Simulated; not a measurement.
## Ligand exchange: InH(CH3)Br + SiH2(CH3)Br → InH2(CH3) + SiH(CH3)Br2

Species: InH(CH3)Br, singlet; SiH2(CH3)Br, singlet; InH2(CH3), singlet; SiH(CH3)Br2, singlet. The partners trade Br for H: In–Br and Si–H bonds give way to In–H and Si–Br.

Shapes, held fixed at every level: PBE0-D4/def2-TZVP. Programs: an electronic-structure code. Electronic energies: no zero-point or thermal term.

| level | kind | ΔE (kJ/mol) | less CCSD(T)/def2-TZVPP | core time (sum over the molecules) |
| --- | --- | --- | --- | --- |
| SPW92/def2-TZVPP | LDA | +50.5 | -10.9 | 19 s |
| B3LYP-D4/def2-TZVPP | global hybrid | +62.0 | +0.6 | 69 s |
| BHLYP-D4/def2-TZVPP | global hybrid | +65.8 | +4.4 | 48 s |
| r2SCAN0-D4/def2-TZVPP | global hybrid | +61.6 | +0.2 | 79 s |
| wB97M-V/def2-TZVPP | range-separated hybrid | +56.9 | -4.5 | 2.8 min |
| CCSD/def2-TZVPP | coupled cluster or CI | +63.2 | +1.8 | – |
| CCSD(T)/def2-TZVPP | coupled cluster or CI | +61.4 | 0.0 | 28 min |

The highest level, CCSD(T)/def2-TZVPP, gives ΔE = +61.4 kJ/mol; the levels span +50.5 to +65.8. The column of differences is taken from that level and isn't an error. No measured value is set beside it here. For atoms past krypton def2 sets carry core potentials with scalar relativity. Relativity is left out for Br. Outer-core shells of Br, In are correlated, in sets that cover them unevenly. Core time is wall time times threads, on shared x86 and Arm servers, and rough.

Time and hardware: 27 timed runs behind this (inputs of 7 to 8 atoms) took 0.55 s to 5.3 min of wall time each (median 5.5 s), on 2 to 4 threads (processor not recorded). Among them: BHLYP-D4/def2-TZVPP single point (4 runs), 1.2 to 7 s each; PBE0-D4/def2-TZVP vibrational analysis (3 runs), 42 s to 4.1 min each. Each time covers all that its run computed. The program was a development build.
